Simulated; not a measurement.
Gas-phase electronic energies from the program, PBE0-D4/def2-TZVP geometries. CCSD(T)/CBS adds triple-zeta CCSD(T) − MP2 to the extrapolated MP2 energy (def2 sets, frozen cores). DFT in def2-TZVPP. HSE06 is defined as in plane-wave codes. One conformer a species, not always the lowest.

Consider the isomerisation: `BNCS` → `CB(N)S`.

CCSD(T)/CBS gives -44.2 kcal/mol.

(1) Another level gave -43.2 kcal/mol. Which?
A. HSE06-D4/def2-TZVPP
B. B97M-V/def2-TZVPP
C. r2SCAN0/def2-TZVPP
D. CAM-B3LYP/def2-TZVPP

(2) What do rigid-rotor, harmonic-oscillator terms from PBE0-D4/def2-TZVP frequencies (298.15 K, 1 bar) make of the CCSD(T)/CBS value? (Best estimate.)

Largest T1 diagnostic among the species: 0.013.

Results:

(1) D. CAM-B3LYP -43.2, HSE06-D4 -44.8, B97M-V -47.5, r2SCAN0 -46.3 kcal/mol.

(2) The calculation gave: ΔZPE = +0.8 kcal/mol, ΔH = -43.1 kcal/mol, ΔS = 10 J/(mol·K), ΔG = -43.9 kcal/mol. Modes under 50 cm⁻¹ make the entropy rough.

From PBE to PBE0 (25 % exact exchange), in def2-TZVPP and without D4, ΔE moves by −1.0 kcal/mol. In def2-TZVPP, CCSD(T) changes the Hartree–Fock value by −0.8 kcal/mol (the triples alone add +0.1 kcal/mol) and MP2 changes it by −2.2 kcal/mol. Leaving LDA and LC-ωPBE aside and taking each functional with its dispersion term where it has one, the values, not all of them listed here, spread over 5.5 kcal/mol, from B97M-V to BLYP-D4.

CCSD(T)/CBS has its own doubt, a few kJ/mol and more with outer-core shells, so smaller differences from it don't rank the levels.

Wall-clock times of runs on species here (10 atoms): BLYP-D4/def2-TZVPP single point (2 runs), 1.9 to 3.4 s each; PBE0-D4/def2-TZVPP single point (2 runs), 2.9 to 4.1 s each; PBE0-D4/def2-TZVP relaxation (2 runs), 42 to 46 s each; PBE0-D4/def2-TZVP vibrational analysis (2 runs), 1.9 to 2.9 min each. They ran on 2 threads of Intel Xeon Platinum 8375C (where recorded). Some hosts were shared, so the times are rough. The program was a development build.
